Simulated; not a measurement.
Polarisability of the radium ion Ra8+, [Hg], at imaginary frequency. Method: non-relativistic Kohn-Sham, exchange-only LDA, spin-polarised, spherical densities, point nucleus; relativity is left out, which matters for an element this heavy; computed with a radial shooting solver on a logarithmic mesh with Libxc functionals. Response by self-consistent Sternheimer equations with the Hartree and adiabatic exchange-only LDA kernel.

| w (hartree) | alpha1(iw) (bohr^3) | alpha2(iw) (bohr^5) |
|---|---|---|
| 0.00266 | 4.842 | 7.657 |
| 0.0143 | 4.840 | 7.657 |
| 0.0360 | 4.830 | 7.653 |
| 0.0697 | 4.797 | 7.641 |
| 0.118 | 4.716 | 7.609 |
| 0.186 | 4.546 | 7.540 |
| 0.280 | 4.230 | 7.397 |
| 0.413 | 3.726 | 7.115 |
| 0.605 | 3.054 | 6.593 |
| 0.892 | 2.333 | 5.702 |
| 1.35 | 1.696 | 4.398 |
| 2.12 | 1.177 | 2.891 |
| 3.59 | 0.7174 | 1.578 |
| 6.94 | 0.3179 | 0.6539 |
| 17.5 | 0.08427 | 0.1441 |

Static values: alpha1 = 4.842 bohr^3 (0.7175 angstrom^3; uncoupled 9.293), alpha2 = 7.657 bohr^5, alpha3 = 28.07 bohr^7. C6 = 17.31, C8 = 175.0, triple-dipole C9 = 54.20 atomic units. One-pole (London) frequency 4 C6 / (3 alpha1^2) = 0.985 hartree, against 3.980 for minus the highest occupied eigenvalue. The dipole shielding factor is 0.909, as the force sum rule N/Z = 0.909 demands.

Cost: the calculation behind this took 3 s of wall time on one thread (processor not recorded).
